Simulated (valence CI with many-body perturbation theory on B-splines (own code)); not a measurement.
# Level structure of Mt⁷⁸⁺

Computed by valence CI with perturbative core correlation (CI+MBPT): three valence electrons over a frozen Dirac-Fock core [Ar] 3d10, radial functions for each j: 11 s, 11 p, 10 d, 8 f, 5 g, 2 h, with the one-electron correlation potential Σ1, the two-electron term Σ2, the three-electron term Σ3, Breit, model QED; selected CI, second order for the rest, scaled by the run's own slope (own B-spline code, finite nucleus).

The last digits are not significant, and no measured levels were compared; by estimate large intervals hold to a few tenths of a per cent, small ones and those within an open d or f shell to about a per cent.

Levels 136 to 175 of 175, with energies above the lowest level, (4s^2 4p1/2) J=1/2. "Leading %" is the weight of the configuration and term that name the level; weights of strongly mixed levels are sums over their largest components and can fall short, so below about 35 % the name and the second component can differ from the true leading terms, or belong to a minority configuration. In the jj column 3d3/2^4 stands for four electrons in 3d with j = 3/2. Lifetimes count E1, E2, E3, M1 and M2 decay at the calculated energies, and are blank where another channel may lead or the interval is too uncertain; long ones can be off by a factor of two.

```
No.  Configuration  Term     J  E (eV)  Leading %      g   Second component  Lifetime                 Leading jj
136       4s 4d 4f   2P°   3/2  2876.6         34  1.275  24 % 4s 4d 4f 4D°   35.0 fs      4s 4d3/2 4f5/2 (93 %)
137       4s 4d 4f   4D°   1/2  2878.8         48  0.484  41 % 4s 4d 4f 2P°   32.3 fs      4s 4d3/2 4f5/2 (95 %)
138            4p3   2P°   3/2  2882.4         48  1.307       27 % 4p3 2D°   18.1 fs             4p3/2^3 (95 %)
139       4s 4d 4f   4F°   7/2  2900.5         34  1.124  22 % 4s 4d 4f 2G°   44.1 fs      4s 4d3/2 4f7/2 (96 %)
140       4s 4d 4f   4G°   9/2  2901.0         32  1.141  23 % 4s 4d 4f 4F°   39.7 fs      4s 4d3/2 4f7/2 (97 %)
141       4s 4d 4f   4P°   5/2  2906.6         34  1.310  30 % 4s 4d 4f 4D°   43.1 fs      4s 4d3/2 4f7/2 (98 %)
142       4s 4d 4f   4H°  11/2  2911.4         51  1.122  34 % 4s 4d 4f 2H°   38.5 fs      4s 4d3/2 4f7/2 (93 %)
143       4s 4d 4f   2G°   7/2  2912.5         31  1.096  26 % 4s 4d 4f 2F°   37.2 fs      4s 4d3/2 4f7/2 (90 %)
144       4s 4d 4f   2H°   9/2  2915.4         58  0.965  19 % 4s 4d 4f 4H°   41.4 fs      4s 4d3/2 4f7/2 (94 %)
145       4s 4d 4f   2F°   5/2  2919.9         35  1.135  24 % 4s 4d 4f 2D°   33.6 fs      4s 4d3/2 4f7/2 (94 %)
146         4p 4d2   4D°   7/2  2920.2         36  1.225    26 % 4p 4d2 2F°    146 fs       4p1/2 4d5/2^2 (90 %)
147         4p 4d2   2G°   9/2  2921.4         36  1.116    24 % 4p 4d2 4G°    253 fs       4p1/2 4d5/2^2 (94 %)
148       4s 4d 4f   2D°   3/2  2923.0         14  1.232    14 % 4p 4d2 4P°   79.9 fs       4p1/2 4d5/2^2 (58 %)
149         4p 4d2   2F°   5/2  2925.7         38  1.078    27 % 4p 4d2 2D°    260 fs       4p1/2 4d5/2^2 (96 %)
150       4s 4d 4f   2P°   3/2  2926.9         28  1.189  11 % 4s 4d 4f 2D°   46.0 fs      4s 4d3/2 4f7/2 (53 %)
151         4p 4d2   2P°   1/2  2940.2         69  0.646    21 % 4p 4d2 4D°    262 fs       4p1/2 4d5/2^2 (97 %)
152       4s 4p 5s   4P°   1/2  2945.2         84  2.330  16 % 4s 4p 5s 2P°   11.9 fs        4s 4p1/2 5s (100 %)
153       4s 4p 5s   4P°   3/2  2957.8         57  1.546  42 % 4s 4p 5s 2P°   11.0 fs        4s 4p1/2 5s (100 %)
154       4s 4p 5s   2P°   1/2  2967.6         94  0.757   6 % 4s 4p 5s 4P°   12.2 fs        4s 4p1/2 5s (100 %)
155       4s 4d 4f   4G°   9/2  3003.0         51  1.122  29 % 4s 4d 4f 2G°    298 fs      4s 4d5/2 4f5/2 (98 %)
156       4s 4d 4f   4G°   7/2  3003.4         32  1.115  32 % 4s 4d 4f 4F°    276 fs      4s 4d5/2 4f5/2 (99 %)
157       4s 4d 4f   4D°   5/2  3005.4         40  1.143  34 % 4s 4d 4f 4F°    272 fs      4s 4d5/2 4f5/2 (98 %)
158       4s 4d 4f   4D°   3/2  3009.6         46  1.135  24 % 4s 4d 4f 4P°    266 fs      4s 4d5/2 4f5/2 (99 %)
159       4s 4d 4f   2H°  11/2  3013.5         47  1.131  30 % 4s 4d 4f 4H°    279 fs      4s 4d5/2 4f5/2 (92 %)
160       4s 4d 4f   4P°   1/2  3013.6         80  2.124  19 % 4s 4d 4f 4D°    276 fs     4s 4d5/2 4f5/2 (100 %)
161       4s 4d 4f   2G°   7/2  3016.1         62  0.959   8 % 4s 4d 4f 4G°    245 fs      4s 4d5/2 4f5/2 (95 %)
162       4s 4d 4f   2F°   5/2  3020.9         54  0.944  22 % 4s 4d 4f 2D°    260 fs      4s 4d5/2 4f5/2 (98 %)
163       4s 4d 4f   2D°   3/2  3024.7         52  1.035  26 % 4s 4d 4f 4P°    255 fs      4s 4d5/2 4f5/2 (94 %)
164       4p 4d 4f    4I   9/2  3025.1         59  0.803   30 % 4p 4d 4f 2H   4.61 ps  4p1/2 4d3/2 4f5/2 (100 %)
165       4s 4d 4f   2H°   9/2  3026.4         68  0.942  14 % 4s 4d 4f 4H°    238 fs      4s 4d5/2 4f5/2 (95 %)
166       4s 4d 4f   2P°   1/2  3031.2         71  0.630  21 % 4s 4d 4f 4D°    243 fs      4s 4d5/2 4f5/2 (97 %)
167       4s 4d 4f   4H°  13/2  3038.8        100  1.218                       561 fs     4s 4d5/2 4f7/2 (100 %)
168       4p 4d 4f    4G   5/2  3040.5         42  0.785   35 % 4p 4d 4f 2F    224 fs  4p1/2 4d3/2 4f5/2 (100 %)
169       4s 4p 5p    4D   1/2  3043.5         70  0.307   20 % 4s 4p 5p 2P   17.5 fs     4s 4p1/2 5p1/2 (100 %)
170       4s 4d 4f   4F°   9/2  3044.3         63  1.237  32 % 4s 4d 4f 2G°    407 fs      4s 4d5/2 4f7/2 (99 %)
171       4p 4d 4f    4H   7/2  3045.8         48  0.801   34 % 4p 4d 4f 2G    427 fs   4p1/2 4d3/2 4f5/2 (99 %)
172       4p 4d 4f    2D   3/2  3049.6         40  0.830   27 % 4p 4d 4f 4F    253 fs   4p1/2 4d3/2 4f5/2 (99 %)
173       4s 4d 4f   2F°   7/2  3055.5         57  1.092  24 % 4s 4d 4f 2G°    386 fs      4s 4d5/2 4f7/2 (96 %)
174       4s 4p 5p    4D   3/2  3056.5         38  1.100   35 % 4s 4p 5p 2D   13.3 fs      4s 4p1/2 5p1/2 (99 %)
175       4s 4d 4f   2H°  11/2  3056.7         75  1.103  15 % 4s 4d 4f 4H°    464 fs      4s 4d5/2 4f7/2 (97 %)
```

Cost: the calculation behind this took 2.1 min of wall time on one thread of Intel Xeon Platinum 8259CL (Skylake/Cascade Lake). The host was shared, so the time is rough.
